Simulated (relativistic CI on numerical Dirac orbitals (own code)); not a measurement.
**Electric-dipole transitions in Rf XXXVIII**

Calculated at this level of theory: Dirac-Coulomb-Breit CI, orbitals from a KLI potential per configuration, a model potential for QED, unscaled Slater integrals (own radial code, finite nucleus).

Configurations in the expansion (outside the closed core [Kr] 4d10): 4f¹⁴5s²5p⁵, 4f¹⁴5s5p⁶, 4f¹⁴5s²5p⁴5d, 4f¹⁴5s²5p⁴5f, 4f¹⁴5s5p⁵5d, 4f¹⁴5s²5p⁴5g, 4f¹⁴5s5p⁵5f, 4f¹³5s²5p⁶, 4f¹⁴5p⁶5d, 4f¹⁴5s²5p³5d5f, 4f¹⁴5s²5p⁴6s, 4f¹⁴5s5p⁵5g, 4f¹⁴5s5p⁴5d². Double excitations out of closed p, d and f shells are left out; levels of such configurations are missing from the list, as are those of other unlisted configurations, and high levels can miss mixing partners.

```tsv
λ vac (Å)	Lower	Upper	A (s⁻¹)	log gf	S velocity/length
29.906	4f¹⁴5s²5p⁵ ²P°3/2 [1]	4f¹⁴5s²5p⁴6s ²P3/2 [50]	4.61e+12	0.39	0.92
40.222	4f¹⁴5s²5p⁵ ²P°3/2 [1]	4f¹⁴5s²5p⁴5d ²P3/2 [21]	4.35e+12	0.63	0.83
40.238	4f¹⁴5s²5p⁵ ²P°3/2 [1]	4f¹⁴5s²5p⁴5d ²S1/2 [20]	6.12e+12	0.47	0.87
40.272	4f¹⁴5s²5p⁵ ²P°3/2 [1]	4f¹⁴5s²5p⁴5d ²D5/2 [19]	4.55e+12	0.82	0.87
40.526	4f¹⁴5s²5p⁵ ²P°1/2 [7]	4f¹⁴5s²5p⁴5d ²D3/2 [60]	3.47e+12	0.53	0.86
45.780	4f¹⁴5s²5p⁴5d ⁴D5/2 [3]	4f¹⁴5s5p⁵5d ²D°3/2 [47]	1.47e+12	0.27	1.06
45.901	4f¹⁴5s²5p⁴5d ⁴F9/2 [9]	4f¹⁴5s5p⁵5d ²F°7/2 [56]	1.71e+12	0.64	1.08
46.038	4f¹⁴5s²5p⁴5d ²F7/2 [5]	4f¹⁴5s5p⁵5d ²F°5/2 [48]	2.05e+12	0.59	1.09
47.102	4f¹⁴5s²5p⁴5d ²D5/2 [11]	4f¹⁴5s5p⁵5d ²D°5/2 [57]	1.87e+12	0.57	1.12
47.292	4f¹⁴5s²5p⁴5d ²D3/2 [6]	4f¹⁴5s5p⁵5d ²F°5/2 [48]	1.10e+12	0.35	1.07
47.848	4f¹⁴5s²5p⁴5d ⁴D5/2 [3]	4f¹⁴5s5p⁵5d ⁴D°5/2 [44]	1.16e+12	0.38	1.06
48.046	4f¹⁴5s²5p⁴5d ²F7/2 [5]	4f¹⁴5s5p⁵5d ⁴F°7/2 [45]	1.30e+12	0.56	1.13
48.886	4f¹⁴5s²5p⁴5d ⁴F9/2 [9]	4f¹⁴5s5p⁵5d ⁴F°9/2 [51]	1.19e+12	0.63	1.14
58.645	4f¹⁴5s²5p⁴5d ⁴F5/2 [17]	4f¹⁴5s²5p⁴5f ⁴G°7/2 [96]	9.93e+11	0.61	1.12
58.759	4f¹⁴5s²5p⁴5d ²G7/2 [18]	4f¹⁴5s²5p⁴5f ²H°9/2 [98]	1.15e+12	0.78	1.14
59.048	4f¹⁴5s²5p⁴5d ²F7/2 [5]	4f¹⁴5s²5p⁴5f ⁴G°9/2 [34]	1.13e+12	0.77	1.13
59.359	4f¹⁴5s²5p⁴5d ⁴D5/2 [3]	4f¹⁴5s²5p⁴5f ⁴F°7/2 [32]	7.04e+11	0.47	1.10
59.412	4f¹⁴5s²5p⁴5d ⁴D3/2 [2]	4f¹⁴5s²5p⁴5f ²F°5/2 [29]	4.99e+11	0.20	1.08
59.468	4f¹⁴5s²5p⁴5d ²D3/2 [6]	4f¹⁴5s²5p⁴5f ²F°5/2 [37]	7.42e+11	0.37	1.09
64.035	4f¹⁴5s²5p⁴5f ⁴G°9/2 [34]	4f¹⁴5s²5p³5d5f ²H11/2 [167]	1.44e+12	1.03	0.74
64.464	4f¹⁴5s²5p⁴5d ⁴D7/2 [22]	4f¹⁴5s²5p⁴5f ⁴F°9/2 [100]	1.07e+12	0.82	1.08
64.957	4f¹⁴5s²5p⁴5d ²G9/2 [25]	4f¹⁴5s²5p⁴5f ²H°11/2 [107]	9.66e+11	0.87	1.14
64.998	4f¹⁴5s²5p⁴5d ⁴F9/2 [9]	4f¹⁴5s²5p⁴5f ⁴G°11/2 [36]	9.89e+11	0.88	1.13
65.132	4f¹⁴5s²5p⁴5d ²F7/2 [8]	4f¹⁴5s²5p⁴5f ²G°9/2 [35]	7.93e+11	0.70	1.11
65.180	4f¹⁴5s²5p⁴5d ²D5/2 [11]	4f¹⁴5s²5p⁴5f ²F°7/2 [41]	6.80e+11	0.54	1.10
65.940	4f¹⁴5s²5p⁵ ²P°1/2 [7]	4f¹⁴5s²5p⁴5d ²P1/2 [30]	2.24e+12	0.46	0.74
66.466	4f¹⁴5s²5p⁴5f ⁴G°11/2 [36]	4f¹⁴5s²5p³5d5f ²I13/2 [164]	1.46e+12	1.13	0.75
67.288	4f¹⁴5s²5p⁵ ²P°1/2 [7]	4f¹⁴5s²5p⁴5d ²D3/2 [28]	1.57e+12	0.63	0.78
67.876	4f¹⁴5s²5p⁵ ²P°3/2 [1]	4f¹⁴5s²5p⁴5d ²D5/2 [13]	1.38e+12	0.76	0.80
69.123	4f¹⁴5s²5p⁵ ²P°3/2 [1]	4f¹⁴5s²5p⁴5d ²P3/2 [12]	9.77e+11	0.45	0.72
```

Terms are leading LS components. Brackets give the number of a level in order of energy, since labels repeat. The list gives strong lines, with weight on those to low levels, among the lowest 200 of 748 levels, so that lines to higher ones, which can be the strongest, are missing. Levels whose partners in the same complex of configurations lie outside the list can be far off, and so can their lines. Rates are taken at the computed energies, electric ones in the length gauge. A velocity-to-length ratio far from 1 marks an uncertain rate.

At this charge energies of transitions that change n are usually good to better than 1 %, and those within a shell (Δn = 0) to a few per cent.

LS names give the leading component of a level, which can be under half, so a name can repeat, a term be missing and a line seem to break the LS rules.

Run time: the run behind this took 1.1 s (wall time) on one thread of Arm Neoverse V2. The host was shared with other jobs, which can slow a run.
